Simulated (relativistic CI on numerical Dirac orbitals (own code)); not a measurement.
**Bh³⁺ (6d4) in a crystal field**

Calculated by Dirac-Coulomb-Breit CI, KLI orbitals optimised for each configuration, QED by a radiative potential, valence Slater integrals scaled by 0.65, one configuration in a parametric crystal field (own radial code).

Field parameters in Wybourne normalisation: D4h B²₀ = −7Ds, B⁴₀ = 21(Dq − Dt), B⁴₄ = 21√(5/14) Dq; Oh B⁴₀ = 21Dq, B⁴₄ = √(5/14) B⁴₀; Td as Oh with Dq negative (B⁴₀ = 21Dq, B⁴₄ = √(5/14) B⁴₀). The field is a parameter set, without covalency.

S and J are read from ⟨S²⟩ = S(S + 1) and ⟨J²⟩ = J(J + 1) of each level; they are not fictitious spins.

D4h, 10Dq = 44600, Ds = 2240, Dt = 970 cm⁻¹, the lowest 10 levels:

```json
{"E (cm⁻¹)": "0.0", "Degeneracy": "1", "Irrep": "A1", "S": "0.97", "J": "3.65"}
{"E (cm⁻¹)": "5843", "Degeneracy": "1", "Irrep": "A2", "S": "1.07", "J": "3.86"}
{"E (cm⁻¹)": "6803", "Degeneracy": "2", "Irrep": "E", "S": "1.03", "J": "3.87"}
{"E (cm⁻¹)": "9511", "Degeneracy": "1", "Irrep": "B2", "S": "0.82", "J": "4.02"}
{"E (cm⁻¹)": "9624", "Degeneracy": "2", "Irrep": "E", "S": "0.76", "J": "4.03"}
{"E (cm⁻¹)": "9675", "Degeneracy": "1", "Irrep": "A1", "S": "0.76", "J": "3.71"}
{"E (cm⁻¹)": "9735", "Degeneracy": "1", "Irrep": "B1", "S": "0.90", "J": "3.63"}
{"E (cm⁻¹)": "17888", "Degeneracy": "1", "Irrep": "A1", "S": "0.60", "J": "4.26"}
{"E (cm⁻¹)": "18420", "Degeneracy": "2", "Irrep": "E", "S": "0.59", "J": "4.20"}
{"E (cm⁻¹)": "19300", "Degeneracy": "1", "Irrep": "B2", "S": "0.47", "J": "4.24"}
```

Td, 10Dq = -12600 cm⁻¹, the lowest 10 levels:

```
E (cm⁻¹)  Degeneracy  Irrep     S     J
     0.0           1     A1  1.04  2.60
   11060           3     T1  1.56  2.25
   13894           1     A1  1.13  3.49
   14477           3     T2  1.44  2.87
   15995           2      E  0.98  3.69
   16009           3     T1  1.04  4.07
   17234           3     T2  1.33  3.65
   17263           1     A2  1.00  3.23
   18289           2      E  1.64  2.95
   20328           3     T1  1.29  3.78
```

D4h, 10Dq = 21100, Ds = 190, Dt = 840 cm⁻¹, the lowest 16 levels:

```
E (cm⁻¹)  Degeneracy  Irrep     S     J
     0.0           1     A1  1.15  2.53
    7806           2      E  1.24  3.23
    8413           1     A2  1.45  2.92
   11125           1     B2  0.73  4.13
   11302           1     A1  1.21  3.14
   11422           1     B1  1.05  3.22
   11464           2      E  1.06  3.74
   16441           1     B1  1.63  3.44
   16910           2      E  1.60  3.04
   16976           1     A1  1.35  3.89
   17407           1     A2  1.31  3.47
   19347           1     B2  1.45  3.43
   19811           1     B1  1.51  3.72
   19947           2      E  1.21  3.89
   20740           1     A1  1.55  3.15
   21392           2      E  1.49  3.12
```

Oh, 10Dq = 41600 cm⁻¹, the lowest 10 levels:

| E (cm⁻¹) | Degeneracy | Irrep | S | J |
| --- | --- | --- | --- | --- |
| 0.0 | 1 | A1 | 0.96 | 3.73 |
| 6439 | 3 | T1 | 1.04 | 3.91 |
| 9168 | 3 | T2 | 0.78 | 4.01 |
| 9474 | 2 | E | 0.83 | 3.68 |
| 18369 | 3 | T2 | 0.52 | 4.21 |
| 18417 | 2 | E | 0.47 | 4.34 |
| 27543 | 1 | A1 | 0.34 | 3.83 |
| 38683 | 3 | T1 | 1.82 | 2.86 |
| 38767 | 2 | E | 1.85 | 2.96 |
| 38767 | 3 | T2 | 1.88 | 2.90 |

Oh, 10Dq = 25350 cm⁻¹, the lowest 16 levels:

```
E (cm⁻¹)  Degeneracy  Irrep     S     J
     0.0           1     A1  1.04  3.22
    7264           3     T1  1.13  3.63
   10082           3     T2  0.80  4.00
   10375           2      E  0.91  3.50
   19380           2      E  0.71  4.38
   19401           3     T2  0.72  4.19
   24855           1     A2  1.89  3.02
   24899           3     T1  1.71  2.87
   24980           3     T2  1.79  2.91
   25236           1     A1  1.71  3.05
   25252           2      E  1.70  3.08
   27294           1     A1  0.70  3.92
   30175           3     T1  0.98  4.38
   33461           3     T2  0.96  3.67
   34297           3     T1  1.25  3.78
   34479           1     A1  1.09  4.02
```

Levels of this model without a field, named by their leading LS term (the scale mimics covalency, so terms lie below those of the real free ion): 3P_0 0, 5D_1 7977, 5D_2 12834, 3F_4 14764, 5D_3 15296, 5D_0 21631, 3H_4 22858, 3G_3 24458 cm⁻¹.
